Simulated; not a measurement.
Reactions of C3H7FSi, SMILES `C=C(F)C[SiH3]`.

Gas-phase electronic energies from the program, PBE0-D4/def2-TZVP geometries. CCSD(T)/CBS is the MP2 limit (def2-TZVPP, def2-QZVPP) plus CCSD(T) − MP2 in def2-TZVPP, frozen cores. This one scheme is used for every species. For Br, Se outer-core shells are correlated without core-valence functions, which leaves a few kJ/mol of doubt a bond. Scalar relativity is left out up to krypton. Each species was taken in one conformer, which may not be the lowest.

```csv
reaction,CCSD/CBS(def2) (kcal/mol),CCSD(T)/CBS(def2) (kcal/mol)
`C=C(F)C[SiH3]` + `OB(O)O` → `OB(O)OC[SiH3]` + `C=CF`,25.0,25.1
`C=C(F)C[SiH3]` + `NC[SiH2]Cl` → `NC([SiH3])[SiH2]Cl` + `C=C(C)F`,0.3,-0.1
`C=C(F)C[SiH3]` + `C[NH][Al]([CH3])[Cl]` → `C[NH][Al]([CH3])[SiH3]` + `C=C(F)CCl`,56.1,55.3
`C=C(F)C[SiH3]` + HBr → `C=C(F)Br` + `C[SiH3]`,9.4,8.9
`C=C(F)C[SiH3]` + SiH₄ → `C=C([SiH3])C[SiH3]` + H–F,-14.0,-14.8
`C=C(F)C[SiH3]` + `NC(N)O` → `NC(O)N[SiH3]` + `C=C(C)F`,-13.2,-12.9
`C=C(F)C[SiH3]` + `NB[SeH]` → `[SiH3]NB[SeH]` + `C=C(C)F`,-12.5,-12.3
`C=C(F)C[SiH3]` + `[NH2][AlH2]` → `[NH2][AlH][SiH3]` + `C=C(C)F`,-3.7,-3.7
`C=C(F)C[SiH3]` + H₂O → `C=C(O)F` + `C[SiH3]`,5.5,5.8
`C=C(F)C[SiH3]` + `O[Si]O[SiH3]` → `[SiH3]O[Si]O[SiH3]` + `C=C(C)F`,-25.3,-24.5
```

Largest T1 diagnostic: 0.014, for `O[Si]O[SiH3]`.

Wall times of runs on species here (2 to 15 atoms): PBE0-D4/def2-TZVPP single point (26 runs), 0.15 to 12 s each on 2 to 4 threads, plus one NVIDIA H100 GPU for one of the runs; PBE0-D4/def2-TZVP vibrational analysis (19 runs), 0.8 s to 6.2 min each on 2 to 4 threads. They ran on various AMD EPYC, Arm Neoverse and Intel Xeon processors (where recorded). Some hosts and some GPUs were shared with other jobs. The program was a development build.
